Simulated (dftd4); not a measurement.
H4F4Ga2N2, singlet, at a GFN2-xTB geometry (such geometries of metal compounds can be far from the true shape); dftd4 with D4 for hf.

Here is a job for dftd4.
```
$ dftd4 mol.xyz --func hf --charge 0 --json dftd4.json --noedisp

# file mol.xyz
12

Ga     1.37827249    -0.04472846    -0.00935984
Ga    -1.37827249     0.04472846     0.00935984
N      0.04647022     1.43608524    -0.01979236
H      0.06017003     2.03189541    -0.84967820
H      0.07205032     2.05415564     0.79336359
F      2.25330853    -0.05244563     1.48518667
F      2.23161052    -0.09310143    -1.51564374
N     -0.04647022    -1.43608524     0.01979236
H     -0.07205032    -2.05415564    -0.79336359
H     -0.06017003    -2.03189541     0.84967820
F     -2.23161052     0.09310143     1.51564374
F     -2.25330853     0.05244563    -1.48518667
```

Predict the main parts of the log of this dftd4 run.


```
                    ____  _____ _____     ____  _  _
      -------------|  _ \|  ___|_   _|---|  _ \| || |------------
     |             | | | | |_    | | ___ | | | | || |_           |
     |             | |_| |  _|   | ||___|| |_| |__   _|          |
     |             |____/|_|     |_|     |____/   |_|            |
     |             ===================================           |
     |            E. Caldeweyher, S. Ehlert & S. Grimme          |
     |          Mulliken Center for Theoretical Chemistry        |
     |                    University of Bonn                     |
      -----------------------------------------------------------

Rational (Becke-Johnson) damping: hf-D4-ATM
---------------------
  s6         1.0000
  s8         1.6168
  s9         1.0000
  a1         0.4496
  a2         3.3574
 alp        16.0000
--------------------

Dispersion energy:      -4.1680317105965E-02 Eh

[Info] JSON dump of results written to 'dftd4.json'
```
